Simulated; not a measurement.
A set of 12 reactions (redistribution), with CCSD(T)/CBS values in kJ/mol:

```csv
reaction,ΔE
`N=C(N)[Se][SiH3]` + `F[SiH](Cl)Cl` → `N=C(N)[SeH]` + `F[Si]([SiH3])(Cl)Cl`,65.6
`[SiH3]NC=S` + `C[NH][In]([CH3])[Cl]` → `C[SiH2]NC=S` + `[CH3][In]([NH2])[Cl]`,-100.8
`C=C[Se]CO` + `COB(C)S` → `C[Se]CO` + `C=COB(C)S`,-19.2
`[CH3][SbH2]` + `[CH3][Al]([SiH3])[CH2]O` → `[CH3][SbH][CH2]O` + `[CH3][AlH][SiH3]`,12.3
`O[SiH2][SiH](O)F` + `C[SiH](Cl)[GeH3]` → `C[SiH2][SiH](O)F` + `O[SiH](Cl)[GeH3]`,-9.6
`[SiH3][SiH]1C=CS1` + `[CH3][AlH][SnH3]` → `[SiH3][AlH][SnH3]` + `C[SiH]1C=CS1`,-8.8
`C[CH]([SiH3])[AlH][AlH2]` + `[SeH][SnH3]` → `[AlH2][AlH][SeH]` + `C[CH]([SiH3])[SnH3]`,-42.8
`[NH2][Sn]([F])([Cl])[Cl]` + `F[SiH2][SnH3]` → `[F][Sn]([F])([Cl])[Cl]` + `N[SiH2][SnH3]`,48.7
`[NH2][AlH2]` + `BCN[SiH3]` → `B[CH2][AlH2]` + `NN[SiH3]`,163.4
`C[SiH2][B](C)[AlH2]` + `F[C](F)(F)[GeH3]` → `C[SiH2]C(F)(F)F` + `C[B]([AlH2])[GeH3]`,-32.1
`BB(C)BCl` + `F[CH2][InH][SiH3]` → `CB([SiH3])BCl` + `[BH2][InH][CH2]F`,50.1
`N[SiH](F)[SiH2]O` + `O[Si](O)(O)O[SiH2]F` → `O[SiH2]O[Si](O)(O)O` + `N[SiH](F)[SiH2]F`,-5.1
```

Isolated molecules relaxed with PBE0-D4/def2-TZVP; ΔE leaves out vibrations. CCSD(T)/CBS adds triple-zeta CCSD(T) − MP2 to the extrapolated MP2 energy (def2 sets, frozen cores). This one scheme is used for every species. Functionals use def2-TZVPP. B3LYP here is the variant with VWN-RPA as its local correlation; programs differ in this. Elements past krypton have def2 core potentials. For Ge, In, Sb, Se, Sn outer-core shells are correlated without core-valence functions, which leaves a few kJ/mol of doubt a bond. Scalar relativity is left out up to krypton. One conformer a species, not always the lowest.

Q: Give the mean, mean absolute and largest difference (level minus CCSD(T)/CBS, kJ/mol) for: PBE-D4, ωB97X-V, B2PLYP, PBE, r2SCAN, B3LYP, HF/def2-TZVPP, SCS-MP2/def2-TZVPP, CCSD/def2-TZVPP, CCSD(T)/def2-TZVPP, HF/def2-QZVPP, MP2/def2-QZVPP, MP2/CBS(def2), CCSD/CBS(def2). (Estimate.)

A: The calculation gave: 
```tsv
level	mean	mean absolute	largest
PBE-D4	-1.3	6.1	-17.5
ωB97X-V	0.0	3.9	6.9
B2PLYP	1.4	2.5	5.6
PBE	-0.9	6.9	-18.0
r2SCAN	-0.1	4.0	8.7
B3LYP	1.5	5.2	9.7
HF/def2-TZVPP	3.6	6.0	15.6
SCS-MP2/def2-TZVPP	1.5	2.4	5.9
CCSD/def2-TZVPP	0.6	2.4	5.2
CCSD(T)/def2-TZVPP	0.1	2.0	3.5
HF/def2-QZVPP	3.7	6.1	16.0
MP2/def2-QZVPP	1.0	2.6	9.1
MP2/CBS(def2)	0.9	3.1	10.0
CCSD/CBS(def2)	0.4	1.1	2.8
```

The largest T1 diagnostic in the set is 0.017, for `[SiH3]NC=S` (customary mark 0.02).

CCSD(T)/CBS is a level of theory with its own doubt, and the functionals carry their triple-zeta basis error, so these figures describe this set and don't rank the functionals.

Wall times of runs on species here (5 to 15 atoms): PBE-D4/def2-TZVPP single point (48 runs), 1.1 to 14 s each on 2 to 4 threads, plus one NVIDIA H100 GPU for 4 of the runs; wB97X-V/def2-TZVPP single point (48 runs), 2.5 to 26 s each on 2 to 4 threads, plus one NVIDIA H100 GPU for 4 of the runs; CCSD(T)/def2-QZVPP single point (2 runs), 77 s to 2.1 min each on 2 threads, plus one NVIDIA H100 GPU for one of the runs; CCSD(T)/def2-TZVPP single point (48 runs), 4.2 s to 18 min each on 2 to 4 threads, plus one NVIDIA H100 GPU for 5 of the runs. They ran on various AMD EPYC, Arm Neoverse and Intel Xeon processors (where recorded). Some hosts and some GPUs were shared, and the program was a development build.
